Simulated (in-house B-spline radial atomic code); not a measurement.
Inner levels of actinium as electrons are removed. A shift is the extra binding of the orbital against the neutral atom ([Rn] 6d1 7s2). The density at the nucleus is averaged over the nuclear charge. Computed with an all-electron radial atomic-structure program (B-spline basis): Dirac-Hartree-Fock, average of the configuration, finite nuclei.

```json
{"ion": "Ac67+", "configuration": "[Ar] 3d4", "shift of 3p1/2 (eV)": "4468.11", "shift of 2p1/2 (eV)": "4993.17", "shift of 2p3/2 (eV)": "4953.74", "radius of 3p1/2 (bohr)": "0.13868", "radius of 2p1/2 (bohr)": "0.048066", "radius of 2p3/2 (bohr)": "0.057646", "Σ<r²> (bohr²)": "0.31904", "change of density at nucleus (bohr⁻³)": "-28119.2"}
{"ion": "Ac68+", "configuration": "[Ar] 3d3", "shift of 3p1/2 (eV)": "?", "shift of 2p1/2 (eV)": "?", "shift of 2p3/2 (eV)": "?", "radius of 3p1/2 (bohr)": "?", "radius of 2p1/2 (bohr)": "?", "radius of 2p3/2 (bohr)": "?", "Σ<r²> (bohr²)": "?", "change of density at nucleus (bohr⁻³)": "?"}
{"ion": "Ac69+", "configuration": "[Ar] 3d2", "shift of 3p1/2 (eV)": "4798.81", "shift of 2p1/2 (eV)": "5431.66", "shift of 2p3/2 (eV)": "5384.95", "radius of 3p1/2 (bohr)": "0.13751", "radius of 2p1/2 (bohr)": "0.047997", "radius of 2p3/2 (bohr)": "0.057532", "Σ<r²> (bohr²)": "0.27264", "change of density at nucleus (bohr⁻³)": "-23836.7"}
{"ion": "Ac70+", "configuration": "[Ar] 3d1", "shift of 3p1/2 (eV)": "4966.17", "shift of 2p1/2 (eV)": "5654.22", "shift of 2p3/2 (eV)": "5603.71", "radius of 3p1/2 (bohr)": "0.13693", "radius of 2p1/2 (bohr)": "0.047962", "radius of 2p3/2 (bohr)": "0.057474", "Σ<r²> (bohr²)": "0.25026", "change of density at nucleus (bohr⁻³)": "-21645.3"}
{"ion": "Ac71+", "configuration": "[Ne] 3s2 3p6", "shift of 3p1/2 (eV)": "5134.87", "shift of 2p1/2 (eV)": "5879", "shift of 2p3/2 (eV)": "5824.57", "radius of 3p1/2 (bohr)": "0.13635", "radius of 2p1/2 (bohr)": "0.047925", "radius of 2p3/2 (bohr)": "0.057414", "Σ<r²> (bohr²)": "0.2284", "change of density at nucleus (bohr⁻³)": "-19420"}
{"ion": "Ac72+", "configuration": "[Ne] 3s2 3p5", "shift of 3p1/2 (eV)": "?", "shift of 2p1/2 (eV)": "?", "shift of 2p3/2 (eV)": "?", "radius of 3p1/2 (bohr)": "?", "radius of 2p1/2 (bohr)": "?", "radius of 2p3/2 (bohr)": "?", "Σ<r²> (bohr²)": "?", "change of density at nucleus (bohr⁻³)": "?"}
{"ion": "Ac73+", "configuration": "[Ne] 3s2 3p4", "shift of 3p1/2 (eV)": "5463.12", "shift of 2p1/2 (eV)": "6313.15", "shift of 2p3/2 (eV)": "6245.29", "radius of 3p1/2 (bohr)": "0.13529", "radius of 2p1/2 (bohr)": "0.047876", "radius of 2p3/2 (bohr)": "0.057345", "Σ<r²> (bohr²)": "0.17643", "change of density at nucleus (bohr⁻³)": "-19603.9"}
```

**Question.** Fill in the row of Ac68+.

**Answer.** shift of 3p1/2 (eV): 4632.79; shift of 2p1/2 (eV): 5211.3; shift of 2p3/2 (eV): 5168.29; radius of 3p1/2 (bohr): 0.13809; radius of 2p1/2 (bohr): 0.048032; radius of 2p3/2 (bohr): 0.05759; Σ<r²> (bohr²): 0.29557; change of density at nucleus (bohr⁻³): -25994.8.

**Question.** Fill in the row of Ac72+.

**Answer.** shift of 3p1/2 (eV): 5298.49; shift of 2p1/2 (eV): 6095.26; shift of 2p3/2 (eV): 6034.17; radius of 3p1/2 (bohr): 0.1358; radius of 2p1/2 (bohr): 0.047919; radius of 2p3/2 (bohr): 0.057405; Σ<r²> (bohr²): 0.20221; change of density at nucleus (bohr⁻³): -19501.7.

Timing: 8 timed runs behind this took 0.39 to 3.4 s of wall time each (median 0.47 s), on one thread (processor not recorded).
